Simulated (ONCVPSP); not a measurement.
## What one change does to a pseudopotential (Th (Z = 90), ONCV)

thorium, optimised norm-conserving Vanderbilt (ONCV), made with ONCVPSP 4.0.1 (PBE, scalar-relativistic). Core [Xe] 4f14 5d10, reference 6s2 6p6 6d2 7s2. Waves: 6s+7s: rc 2.45 bohr, ncon 4, nbas 7, qcut 4 1/bohr, 3 projectors, debl 3 Ha; 6p: rc 2.75 bohr, ncon 3, nbas 8, qcut 4.6 1/bohr, 2 projectors, debl 0.8 Ha; 6d: rc 4.00 bohr, ncon 4, nbas 9, qcut 4.5 1/bohr, 3 projectors, debl 3 Ha; f scattering state at 0.07 Ha: rc 3.30 bohr, ncon 4, nbas 7, qcut 3.3 1/bohr, 1 projector. Local part: polynomial inside 1.65 bohr (lpopt 5, dvloc0 0 Ha). Core correction: Teter function, fcfact 2.75, rcfact 1.5.

In the p channel the program set the typed energies aside and used -0.857, 0.250 Ha. In the f channel the program set the typed energies aside and used -0.140 Ha.

All-electron outer shells of the reference configuration (PBE, scalar-relativistic, ld1.x):

```
shell  level (eV)  outermost node (bohr)  outermost maximum (bohr)
   6s      -45.89                   0.81                      1.42
   6p      -23.33                   0.93                      1.67
   7s       -4.41                   1.82                      3.53
   6d       -3.08                   1.13                      2.43
```

Change: p: qcut 5.9.

Cutoffs: the cutoffs (Ha) at which the residual kinetic energy of the hardest occupied pseudo-wave falls to 1 and 0.1 mHa per electron; they do not see the model core or the augmentation charge, which bear on the density cutoff. Errors are all-electron minus pseudo energies relative to the spin-unpolarised reference configuration.

Q: What does the change do?

A: The potential gets harder (7.0 Ha and 16 Ha → 9.3 Ha and 16 Ha); of the 4 tests that both files solve, the error grows in 2 and shrinks in 0 by more than 15 % and 0.3 meV (median size 10.5 → 12.5 meV); neither file shows a bound ghost. The waves are optimised to have the least kinetic energy above qcut, so the cutoff follows it (qcut²/2 in Ha).

| quantity | base | changed |
| --- | --- | --- |
| cutoff, loose | 7.0 Ha | 9.3 Ha |
| cutoff, tight | 16 Ha | 16 Ha |
| loose cutoff by channel | s 7.0 Ha, p 4.2 Ha, d 4.7 Ha | s 7.0 Ha, p 9.3 Ha, d 4.7 Ha |
| bound ghosts | none | none |
| GHOST(+) flags under 300 eV | p at 63.1 eV, s at 104.0 eV, d at 197.6 eV | p at 85.5 eV, s at 104.0 eV, d at 197.6 eV |
| error for 6s2 6p6 6d2 7s1, meV [ΔE 6.89 eV] | -4.6 | -4.8 |
| error for 6s2 6p6 6d2 7s0, meV [ΔE 19.07 eV] | -19 | -20 |
| error for 6s2 6p6 6d1 7s0, meV [ΔE 37.89 eV] | -16 | -20 |
| error for 6s2 6p6 6d2 7s1 7p1, meV [ΔE 3.26 eV] | -2.1 | -2.5 |
| s: phases at 2.49 bohr within 0.05 rad from the reference energy up to (Ha; the scan ends near 5) | 3.8 | 3.8 |
| p: phases at 2.78 bohr within 0.05 rad from the reference energy up to (Ha; the scan ends near 5) | 2.1 | 2.8 |
| d: phases at 4.06 bohr within 0.05 rad from the reference energy up to (Ha; the scan ends near 5) | 0.4 | 0.4 |
| f: phases at 3.35 bohr within 0.05 rad from the reference energy up to (Ha; the scan ends near 5) | 0.0 | 0.0 |
| rms error of d²Exc/dni dnj with the model core, mHa | 0.77 | 0.78 |

Base: The cutoffs count occupied waves only; projector 1 of the f channel, the hardest unoccupied one, needs 19 Ha at the loose tolerance.

Cost: of two timed runs behind this, the shorter took 5.8 s of wall time and the longer 6.6 s, on one thread (processor not recorded).
